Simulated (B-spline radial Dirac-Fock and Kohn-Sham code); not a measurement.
## Internal conversion coefficients of Fm at 254 keV

Z = 100 (fermium), transition energy 254 keV. Model: a Dirac-Hartree-Slater potential of the neutral atom with a Latter tail (no hole, which puts coefficients of high multipoles low close above an edge), finite nucleus with surface currents. Program: an atomic code on a B-spline grid. Subshells that would emit electrons below 1 keV are left out.

```
subshell  electron energy (keV)        E2       E3     E4     E5    M5
       K                 111.34     0.105    0.229  0.476  0.959  35.3
      L1                 226.38    0.0409    0.326   2.00   10.6   124
      L2                 227.21     0.212     2.48   17.6    103  41.0
      L3                 233.11    0.0743    0.635   3.98   21.8   310
      M1                 246.82    0.0115    0.104  0.698   4.02  44.7
      M2                 247.22    0.0590    0.732   5.54   34.6  14.5
      M3                 248.61    0.0221    0.194   1.25   7.05   117
      M4                 249.24  0.000368  0.00562  0.229   4.09  3.88
      M5                 249.51  0.000145  0.00597  0.139   1.84  7.79
   total                            0.561     5.11   35.0    208   775
```

Problem. For a pure M5 transition, what fraction of decays emits a photon?

Solution. 1/(1 + α) = 0.00129 with the total α = 775; the total includes the outer subshells that are not listed.

Values without a named source are computed, but for edge energies of neutral atoms, which are taken from tables.
